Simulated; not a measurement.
Series GeClX3: PBE0-D4/def2-SVP single points on relaxed structures, gas phase. Binding counts from free atoms in the multiplicity of their measured ground term, without zero-point energy. The structures are stationary points that may keep the symmetry of their start.

| species | atoms | state | geometry | HOMO (eV) | LUMO (eV) | gap (eV) | binding per atom (eV) | point group (within 0.1 Å) |
| --- | --- | --- | --- | --- | --- | --- | --- | --- |
| GeClF3 | 5 | singlet | PBE-D4/def2-SVP | -10.54 | -2.13 | 8.41 | 3.61 | C3v |
| GeCl(vinyl)3 (C6H9ClGe) | 17 | singlet | B3LYP-D4/def2-SVP | -7.83 | -0.50 | 7.33 | 4.28 | C3v |
| GeCl(NHMe)3 (C3H12ClGeN3) | 20 | singlet | PBE0-D4/def2-SVP | -6.72 | 0.91 | 7.63 | 3.77 | – |
| GeCl(OiPr)3 (C9H21ClGeO3) | 35 | singlet | r2SCAN-D4/def2-SVP | -7.96 | 0.04 | 8.00 | 4.17 | – |

The gap (eV) runs from 7.33 (GeCl(vinyl)3) to 8.41 (GeClF3).

Timing: 13 of the runs behind this took 0.85 to 86 s of wall time each (median 8.5 s), on 2 to 4 threads of various AMD EPYC, Arm Neoverse and Intel Xeon processors, plus one NVIDIA H100 GPU for 6 of the runs. Shared hosts and GPUs; development build.
